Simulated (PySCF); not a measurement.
EPR parameters of C6H8NO

Species: C6H8NO (doublet state).
Structure used (GFN2-xTB), in Å, numbered top down from 1:
```xyz
16
C6H8NO angstrom
C     -2.6112    1.0651   -0.7007
C     -1.5013    0.3990    0.0177
C     -0.4864   -0.3693   -0.6510
C      0.1590   -1.5896    0.0301
C      0.8951   -0.5208   -0.0424
N      2.0372    0.1725    0.2323
C      3.1057   -0.3692    0.8875
O      3.1711   -1.4906    1.3088
H     -2.4795    0.9862   -1.7777
H     -3.5762    0.6186   -0.4395
H     -2.6775    2.1231   -0.4318
H     -1.4869    0.4443    1.0946
H     -0.5643   -0.3806   -1.7374
H     -0.0011   -2.5768    0.3827
H      2.0814    1.1305   -0.0874
H      3.9273    0.3664    0.9799
```

The hyperfine couplings belong to this conformer and change with its torsions.

The species is `C[CH][C@@H]1C=C1NC=O` [radical].

Level of theory: UKS B3LYP, pcH-1 on C H N O, non-relativistic, mean-field spin-orbit, GIAO in PySCF. Geometry: GFN2-xTB, one conformer, isolated molecule. Couplings are sensitive to structure, and on GFN2-xTB geometries they can be far from those on DFT ones. Stability of the SCF solution: not tested.

| Property | Result |
| --- | --- |
| g1, g2, g3 | 2.00196, 2.00273, 2.00298 |
| g_iso | 2.00256 |
| Form of g | rhombic: the two nearest values differ by 24 % of g3 − g1 |
| ⟨S²⟩ | 0.7555 (exact 0.7500) |
| α and β electrons | 30, 29 |
| Total energy | -363.32056 Eh |

Hyperfine couplings atom by atom, in MHz; T1 to T3 are the principal values of the dipolar part; ρ(0) is the spin density at the nucleus:

| atom | isotope | a_iso | T1 | T2 | T3 | Mulliken spin population | ρ(0) (bohr⁻³) |
| --- | --- | --- | --- | --- | --- | --- | --- |
| C1 | 13C | -32.3 | -2.3 | 0.7 | 1.6 | -0.08 | -0.0287 |
| C2 | 13C | 81.2 | -74.4 | -73.7 | 148.1 | 0.95 | 0.0722 |
| C3 | 13C | -42.0 | -4.4 | -0.6 | 5.0 | -0.10 | -0.0373 |
| C4 | 13C | 82.5 | -9.8 | -8.2 | 18.0 | 0.08 | 0.0734 |
| C5 | 13C | 93.8 | -8.2 | -7.7 | 15.9 | 0.09 | 0.0834 |
| N6 | 14N | 4.4 | -0.8 | -0.6 | 1.4 | 0.00 | 0.0135 |
| C7 | 13C | 5.3 | -0.9 | -0.7 | 1.6 | 0.00 | 0.0047 |
| O8 | 17O | -0.2 | -1.3 | 0.4 | 0.9 | 0.00 | 0.0003 |
| H9 | 1H | 3.6 | -4.3 | -3.5 | 7.8 | 0.00 | 0.0008 |
| H10 | 1H | 117.1 | -4.9 | -3.3 | 8.3 | 0.05 | 0.0262 |
| H11 | 1H | 95.8 | -4.8 | -3.6 | 8.4 | 0.04 | 0.0214 |
| H12 | 1H | -56.5 | -34.7 | -0.4 | 35.1 | -0.04 | -0.0126 |
| H13 | 1H | 1.0 | -4.1 | -2.3 | 6.3 | 0.00 | 0.0002 |
| H14 | 1H | 21.4 | -4.5 | -1.7 | 6.1 | 0.01 | 0.0048 |
| H15 | 1H | 1.2 | -2.5 | -0.9 | 3.4 | 0.00 | 0.0003 |
| H16 | 1H | 4.0 | -0.8 | -0.5 | 1.3 | 0.00 | 0.0009 |

The largest Mulliken spin populations are on C2 (+0.95), C3 (-0.10), C5 (+0.09) and C4 (+0.08). No atom but C2 exceeds +0.15. The positive populations add up to 1.23 and the negative ones to -0.23, together 2S = 1. The angles at C2 add up to 359.9°, so it is planar; its axial dipolar tensor and the negative coupling of its proton fit spin in a p orbital normal to that plane.

Axes: g2 points within 7° of the C1–C2 bond.

Under fast tumbling the dipolar parts average out, and these isotropic splittings remain (the largest six): 3 × 1H (H9/H10/H11, I = 1/2, 4 lines) with 2.57 mT, 1 × 1H (H12, I = 1/2, 2 lines) with 2.02 mT, 1 × 1H (H14, I = 1/2, 2 lines) with 0.76 mT, 1 × 14N (N6, I = 1, 3 lines) with 0.16 mT, 1 × 1H (H16, I = 1/2, 2 lines) with 0.14 mT and 1 × 1H (H15, I = 1/2, 2 lines) with 0.04 mT.

Means are taken over nuclei equivalent by connectivity, which assumes that they swap fast. The three 1H nuclei of mean +72.2 MHz run from 3.6 to 117.1 MHz in the frozen geometry.

The 13C coupling of C5 (93.8 MHz) shows only in satellite lines or after enrichment, since that isotope makes up about 1.07 % of natural carbon.

The spin density at the nucleus, in bohr⁻³, is negative for C3 (-0.0373), C1 (-0.0287) and H12 (-0.0126), for instance. A restricted open-shell determinant has no negative spin density anywhere; here it arises because α and β orbitals differ (spin polarisation).

On one thread of an Arm Neoverse V2, on a shared host, this took 76 s wall (with the writing of density and orbital grids) and 1.0 GiB of memory at its peak.
